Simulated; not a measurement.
All-electron atom: Sc4+ in [Ne] 3s2 3p5 (the NIST ground configuration). All-electron calculation, scalar-relativistic Kohn-Sham, LDA (Slater exchange, Perdew-Wang correlation), spin-polarised, spherical densities, finite nucleus; open shells are filled with parallel spins first; Fermi nuclear charge, rms radius 3.5459 fm. Program: a radial shooting solver on a logarithmic mesh with Libxc functionals.

Normalised radial functions P(r) = r R(r), r in bohr:

```
   r/bohr * 3d up (the largest magnitude, 0.905, reaches the edge; | marks zero)
  0.00303 *
 0.003852 *
 0.004858 *
 0.006176 *
 0.007851 *
 0.009981 *
  0.01259 *
    0.016 *
  0.02034 *
  0.02586 *
  0.03287 *
  0.04146 *
   0.0527 *
    0.067 |*
  0.08517 |*
   0.1074 | *
   0.1365 |   *
   0.1736 |      *
   0.2207 |          *
   0.2805 |                 *
   0.3538 |                        *
   0.4497 |                                  *
   0.5717 |                                           *
   0.7268 |                                                   *
   0.9166 |                                                      *
    1.165 |                                                   *
    1.481 |                                           *
    1.883 |                              *
    2.394 |                 *
    3.019 |       *
    3.838 |  *
```

3d up (empty): eigenvalue -50.817 eV, 0 radial nodes, <r> = 1.21 bohr, 90 % of the charge inside 1.94 bohr.

The run behind this needed 0.15 s of wall time on one thread (processor not recorded).
